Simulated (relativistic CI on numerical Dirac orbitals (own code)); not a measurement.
## Electric-dipole lines of Mt⁷⁴⁺

Calculated at this level of theory: Dirac-Coulomb-Breit CI, separate exchange-only KLI orbitals for each configuration, QED by a radiative potential, unscaled Slater integrals (own radial code, finite nucleus).

Configurations in the expansion (outside the closed core [Ar] 3d10): 4s²4p⁵, 4s²4p⁴4d, 4s4p⁶, 4s²4p⁴4f, 4s4p⁵4d, 4s4p⁵4f, 4s²4p³4d4f, 4s4p⁴4d², 4p⁶4d, 4p⁶4f, 4s²4p⁴5s, 4s4p⁴4f², 4s²4p³4f5s, 4p⁵4d4f, 4s²4p⁴5p, 4s4p⁴4d5s, 4p⁶5s, 4s²4p⁴5d, 4s4p⁵5s, 4s²4p⁴5f, 4s²4p⁴5g, 4s4p⁵5p, 4p⁵4f5s, 4s²4p⁴6s, 4s4p⁵5d, 4s4p⁵5f, 4s²4p⁴6p, 4s²4p³4d², 4s²4p²4d³, 4s²4p²4d²4f, 4s4p³4d³, 4s4p³4d²4f, 4s²4p²4d²5s, 4p⁵4d², 4p⁴4d³, 4p⁴4d²4f, 4p⁴4d²5s, 4s²4p³5s², 4s²4p²4d5s², 4s²4p²4f5s², 4s4p³4d5s², 4s4p³4f5s², 4p⁵4d5s, 4p⁴4d4f5s, 4p⁴4d5s². Double excitations out of closed p, d and f shells are left out; levels of such configurations are missing from the list, as are those of other unlisted configurations, and high levels can miss mixing partners. These lack a partner that the ground configuration has and come out too high: 4s²4p⁴5p, 4s²4p⁴5d, 4s4p⁵5s, 4s²4p⁴5f, 4s²4p⁴5g.

```
λ vac (Å)                  Lower                    Upper   A (s⁻¹)        gf  Branching (%)
   10.943  4s²4p³4d² ²G°7/2 [16]    4s²4p²4d³ ²F5/2 [370]  4.86e+13  5.23e+00           67.4
   11.008     4s²4p⁴4d ⁴D5/2 [3]   4s²4p³4d² ⁴D°3/2 [192]  4.07e+13  2.96e+00           70.3
   11.018     4s²4p⁴4d ²F7/2 [5]   4s²4p³4d² ²D°5/2 [193]  4.40e+13  4.81e+00           73.5
   11.021     4s²4p⁴4d ²D3/2 [6]   4s²4p³4d² ²D°3/2 [196]  5.78e+13  4.21e+00           93.6
   11.030     4s²4p⁴4d ⁴F9/2 [8]   4s²4p³4d² ⁴D°7/2 [259]  4.10e+13  5.99e+00           97.5
   11.049     4s²4p⁴4d ²F7/2 [5]   4s²4p³4d² ²F°7/2 [191]  4.68e+13  6.85e+00           85.2
   11.064     4s²4p⁴4d ²F7/2 [7]   4s²4p³4d² ⁴P°5/2 [255]  4.24e+13  4.66e+00           96.7
   11.091     4s²4p⁴4d ⁴F9/2 [8]   4s²4p³4d² ²G°9/2 [251]  2.02e+13  3.72e+00           75.4
   11.104      4s²4p⁵ ²P°3/2 [1]      4s²4p⁴4d ²P1/2 [96]  5.33e+13  1.97e+00           99.8
   11.116    4s²4p⁴4d ²D5/2 [10]   4s²4p³4d² ²F°7/2 [277]  3.43e+13  5.09e+00           97.7
   11.116    4s²4p⁴4d ²D5/2 [10]   4s²4p³4d² ²F°5/2 [276]  4.19e+13  4.65e+00           91.6
   11.125     4s²4p⁴4d ⁴F9/2 [8]  4s²4p³4d² ⁴G°11/2 [249]  2.92e+13  6.50e+00           98.7
   11.129      4s²4p⁵ ²P°3/2 [1]      4s²4p⁴4d ²P3/2 [94]  3.18e+13  2.36e+00           99.6
   11.130     4s²4p⁴4d ²F7/2 [7]   4s²4p³4d² ⁴F°7/2 [248]  2.32e+13  3.44e+00           93.3
   11.132     4s²4p⁴4d ²F7/2 [7]   4s²4p³4d² ²G°9/2 [247]  1.90e+13  3.53e+00           67.4
   11.153      4s²4p⁵ ²P°3/2 [1]      4s²4p⁴4d ²D5/2 [88]  2.87e+13  3.21e+00           99.5
   24.838     4s²4p⁴4d ²F7/2 [5]     4s²4p⁴4f ²G°9/2 [37]  5.53e+12  5.12e+00          100.0
   25.238     4s²4p⁴4d ⁴D5/2 [3]     4s²4p⁴4f ⁴F°7/2 [36]  3.53e+12  2.70e+00           93.3
   26.464      4s²4p⁵ ²P°3/2 [1]      4s²4p⁴4d ²D5/2 [12]  4.22e+12  2.66e+00          100.0
   27.254    4s²4p⁴4d ²D5/2 [12]    4s²4p³4d² ²F°7/2 [54]  5.09e+12  4.53e+00           78.7
```

Terms are leading LS components. Brackets give the number of a level in order of energy, since labels repeat. The list gives strong lines, with weight on those to low levels, without lines whose two gauges differ by over a factor of 2.5, among the lowest 400 of 9441 levels, so that lines to higher ones, which can be the strongest, are missing. Levels whose partners in the same complex of configurations lie outside the list can be far off, and so can their lines. Rates are taken at the computed energies, electric ones in the length gauge.

At this charge energies of transitions that change n are usually good to better than 1 %, and those within a shell (Δn = 0) to a few per cent.

LS names give the leading component of a level, which can be under half, so a name can repeat, a term be missing and a line seem to break the LS rules.

Time and hardware: the run behind this took 10 s of wall time on one thread of AMD EPYC 9R45 (Zen 5). The host was shared, so the time is rough.
